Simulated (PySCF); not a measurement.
Isomers of Ge2H7N. Level of theory: PySCF, PBE0-D3(BJ)/def2-SVP geometry optimisation, gas phase. Energies are electronic, without zero-point or thermal terms, for one conformer each. No frequencies were run at this level. Point groups hold within 0.08 Å.

Question: Rank from lowest to highest electronic energy at this level (kJ/mol).
A. `[NH2:1][GeH2:2][GeH3:3]` with H–N1–Ge2–Ge3 180° and -57°
B. `[GeH3][NH][GeH3]`

Answer: A (0.0), B (25.2).

```csv
SMILES,E (Eh),E rel (kJ/mol),dipole (D),point group,"A, B, C (MHz)"
[NH2][GeH2][GeH3],-4211.81846,0.0,1.26,–,"9941, 1714, 1522"
[GeH3][NH][GeH3],-4211.80885,25.2,0.66,Cs,"21223, 1174, 1145"
```

How do the relative energies change in single points at PBE0/pcSseg-1 (no added dispersion term) on the same geometries?

```tsv
SMILES	PBE0-D3(BJ)/def2-SVP (kJ/mol)	PBE0/pcSseg-1 (kJ/mol)	shift
[NH2][GeH2][GeH3]	0.0	0.0	0.0
[GeH3][NH][GeH3]	25.2	24.8	-0.4
```

Each column counts from its own lowest isomer. The order is unchanged; the largest shift is 0.4 kJ/mol.

Wall times with 10 atoms in the input: PBE0/pcSseg-1 NMR shielding (2 runs), 8.8 to 9.3 s each; PBE0-D3(BJ)/def2-SVP geometry optimisation (2 runs), 18 to 63 s each. They ran on one thread (processor not recorded). This isn't a like-for-like benchmark.
